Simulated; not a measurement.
`O[CH2][Al]([F])[Cl]` + H–F → `[F][Al]([F])[Cl]` + CH₃OH at 298.15 K and 1 bar (ligand exchange at the Al–C bond).

Gas-phase electronic energies from the program, PBE0-D4/def2-TZVP geometries. CCSD(T)/CBS adds triple-zeta CCSD(T) − MP2 to the extrapolated MP2 energy (def2 sets, frozen cores). This one scheme is used for every species. One conformer a species, not always the lowest.

```json
{"species": "`O[CH2][Al]([F])[Cl]`", "CCSD(T)/CBS energy (Eh)": "-916.75521", "H − E (kJ/mol)": "140.6", "S (J/(mol·K))": "358.0"}
{"species": "H–F", "CCSD(T)/CBS energy (Eh)": "-100.39570", "H − E (kJ/mol)": "33.5", "S (J/(mol·K))": "173.6"}
{"species": "`[F][Al]([F])[Cl]`", "CCSD(T)/CBS energy (Eh)": "-901.60711", "H − E (kJ/mol)": "32.7", "S (J/(mol·K))": "298.8"}
{"species": "CH₃OH", "CCSD(T)/CBS energy (Eh)": "-115.61712", "H − E (kJ/mol)": "146.3", "S (J/(mol·K))": "238.2"}
```

H − E and S are ideal-gas, rigid-rotor, harmonic terms from PBE0-D4/def2-TZVP, for one conformer and one mirror image of each species. 1 Eh = 2625.50 kJ/mol, R = 8.31446 J/(mol·K).

Problem. By hand: ΔE, ΔH, ΔS and ΔG.

Solution. ΔE = (-901.60711) + (-115.61712) − (-916.75521) − (-100.39570) = -0.07332 Eh = -192.5 kJ/mol. Δ(H − E) = 32.7 + 146.3 − 140.6 − 33.5 = 4.9, so ΔH = -187.6 kJ/mol. ΔS = 298.8 + 238.2 − 358.0 − 173.6 = 5.4 J/(mol·K). ΔG = -187.6 − 298.15 × (5.4)/1000 = -189.2 kJ/mol.

Problem. By hand: the equilibrium constant, and the temperature at which ΔG would vanish if ΔH and ΔS stayed fixed.

Solution. log₁₀ K = −ΔG/(RT ln 10) = 33.1. ΔH and −TΔS have one sign here, so there is no such temperature. One of them is within its doubt of zero, so this could turn.

The number of gas molecules stays the same, so ΔS is small and ΔH decides. A doubt of 5 kJ/mol in ΔE shifts log₁₀ K by 0.9 here. Other conformers and mirror images would add mixing entropy, several J/(mol·K) or more a flexible species. Modes under 60 cm⁻¹, often nearly free rotors, make the harmonic entropy too high. These are equilibria of isolated gas molecules and say nothing of rates. Largest T1 diagnostic: 0.012 (customary marks: 0.02 for closed shells, 0.045 for open ones).

Wall-clock times of runs on species here (2 to 8 atoms): PBE0-D4/def2-TZVP relaxation (4 runs), 0.76 to 80 s each; PBE0-D4/def2-TZVP vibrational analysis (4 runs), 1.2 s to 2.9 min each. They ran on 2 to 4 threads of Arm Neoverse V1 (where recorded). Some hosts were shared, and the program was a development build.
